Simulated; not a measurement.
Gas-phase electronic energies from the program, PBE0-D4/def2-TZVP geometries. CBS: MP2 limit from def2 TZ/QZ plus the TZ coupled-cluster correction, frozen cores. This one scheme is used for every species. Scalar relativity is left out up to krypton. Each species was taken in one conformer, which may not be the lowest.

`O[SiH2][BH][ZnH]` + CH₄ → `C[BH][ZnH]` + `O[SiH3]`  (formal exchange of groups at a B–Si bond)

| level | ΔE (eV) |
| --- | --- |
| SCS-MP2/def2-TZVPP | -0.05 |
| MP2/def2-QZVPP | -0.05 |

Problem. What does CCSD(T)/CBS give? (An estimate is asked.)

Solution. The calculation gave: +0.01 eV. The listed levels differ from it by -0.06, -0.06 eV.

Largest T1 diagnostic among the species: 0.014.

The D4 term adds +0.04 eV with B3LYP and +0.02 eV with PBE0; it sums over pairs of atoms, weighted by their polarisabilities, and B3LYP, whose exchange is more repulsive, gets the larger term.

B3LYP here is the variant with VWN-RPA as its local correlation; programs differ in this.

Wall times of runs on species here: PBE0-D4/def2-TZVP vibrational analysis (3 runs), 1.7 s to 1.7 min each. They ran on 2 threads of Arm Neoverse V1 (where recorded). Some shared hosts; development build.
